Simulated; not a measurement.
Start from `O=C1O[SiH2]1` and change one atom or group to get `O=C1O[SiH]1F`.

PBE0-D4/def2-TZVP geometries, multiplicity 1.

| property | `O=C1O[SiH2]1` |
| --- | --- |
| HOMO–LUMO gap (ωB97M-V/def2-TZVPP) / eV | 9.88 |
| LUMO energy (PBE0/def2-TZVPP) / eV | -1.62 |
| HOMO energy (PBE/def2-TZVPP) / eV | -6.18 |
| HOMO energy (PBE0/def2-TZVPP) / eV | -7.49 |
| ideal-gas entropy at 298 K and 1 bar (rigid rotor, harmonic PBE0-D4/def2-TZVP) / J/(mol·K) | 281 |
| LUMO energy (B3LYP/def2-TZVPP) / eV | -1.86 |

Problem. What does the change do to each property? (An estimate is asked.)

Solution. The calculation gave: 
```csv
property,`O=C1O[SiH]1F`,shift
HOMO–LUMO gap (ωB97M-V/def2-TZVPP) / eV,10.76,0.88
LUMO energy (PBE0/def2-TZVPP) / eV,-1.32,0.30
HOMO energy (PBE/def2-TZVPP) / eV,-6.45,-0.27
HOMO energy (PBE0/def2-TZVPP) / eV,-7.83,-0.34
"ideal-gas entropy at 298 K and 1 bar (rigid rotor, harmonic PBE0-D4/def2-TZVP) / J/(mol·K)",303,22
LUMO energy (B3LYP/def2-TZVPP) / eV,-1.56,0.30
```

With PBE0 the HOMO falls by 0.34 eV and the LUMO rises by 0.30 eV, so the gap widens by about 0.64 eV. PBE moves the HOMO by -0.27 eV and ωB97M-V by -0.35 eV.

B3LYP here is the variant with VWN-RPA as its local correlation; programs differ in this.

Positive LUMOs are unbound, so they and the gaps depend on the basis.

Wall times of runs on species here (6 atoms): PBE0-D4/def2-TZVPP single point (2 runs), 1.9 to 2.5 s each; B97M-V/def2-TZVPP single point (2 runs), 6.5 to 8.5 s each; PBE0-D4/def2-TZVP relaxation (2 runs), 17 to 39 s each; PBE0-D4/def2-TZVP vibrational analysis (2 runs), 56 to 88 s each. They ran on 2 threads of Arm Neoverse V1. The hosts were shared, and the program was a development build.
